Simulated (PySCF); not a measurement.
Al2Cl4H2, neutral, multiplicity 1. Atoms are numbered in the order given.

```xyz
8

Al     0.0000     0.0000     1.2821
Al     0.0000     0.0000    -1.2821
H     -1.1563     0.0000     0.0000
Cl     0.0000     1.8493     2.2559
Cl     0.0000    -1.8493     2.2559
H      1.1563     0.0000     0.0000
Cl     0.0000     1.8493    -2.2559
Cl     0.0000    -1.8493    -2.2559
```

Geometry: B3LYP-D3(BJ)/def2-SVP. The isomer is the one that the SMILES or the coordinates give; other isomers of the formula were not compared.

Method: CAM-B3LYP/def2-TZVP (PySCF).

ESP charges are fitted to the potential on shells at 1.4 to 2.0 van der Waals radii. Atomic charges (e):

```tsv
atom	meta-Löwdin	Löwdin	IAO	ESP fit
Al1	0.77	-0.74	0.91	(withheld)
Al2	0.77	-0.74	0.91	(withheld)
H3	-0.16	0.06	-0.24	(withheld)
Cl4	-0.31	0.34	-0.33	(withheld)
Cl5	-0.31	0.34	-0.33	(withheld)
H6	-0.16	0.06	-0.24	(withheld)
Cl7	-0.31	0.34	-0.33	(withheld)
Cl8	-0.31	0.34	-0.33	(withheld)
```

Problem. Complete the blanks. (The exact figures need the calculation; the answer reports its results.)

Solution. 
- Al1, ESP fit: 0.40
- Al2, ESP fit: 0.40
- H3, ESP fit: -0.03
- Cl4, ESP fit: -0.19
- Cl5, ESP fit: -0.19
- H6, ESP fit: -0.03
- Cl7, ESP fit: -0.19
- Cl8, ESP fit: -0.19
